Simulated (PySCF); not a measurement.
# How the electrostatic solvation energy scales with the dielectric constant

System: C2H4Cl2Si (SMILES C=C[SiH](Cl)Cl), singlet, at a GFN2-xTB geometry. Level: PBE0/6-31G (PySCF). Sums are taken with unrounded values, so a last digit can differ.

IEF-PCM at a fixed geometry gives E(solvent) - E(gas) = -4.12 kcal/mol in dimethylsulfoxide (ε = 46.826). Other solvents: acetonitrile (ε = 35.688), n-hexane (ε = 1.8819).

Problem. Estimate the other solvents by scaling with f(ε) = (ε - 1)/(2ε + 1) (Onsager, for a dipole).

Solution. f = 0.4842 for dimethylsulfoxide; each estimate is -4.12 × f(ε)/0.4842.
| solvent | f(ε) | estimate (kcal/mol) | IEF-PCM run (kcal/mol) |
|---|---|---|---|
| acetonitrile | 0.4793 | -4.08 | -4.08 |
| n-hexane | 0.1851 | -1.58 | -1.51 |
The scaling leaves out higher multipoles, the cavity's shape and the solute's polarisation. Cavity and dispersion terms are in neither column.
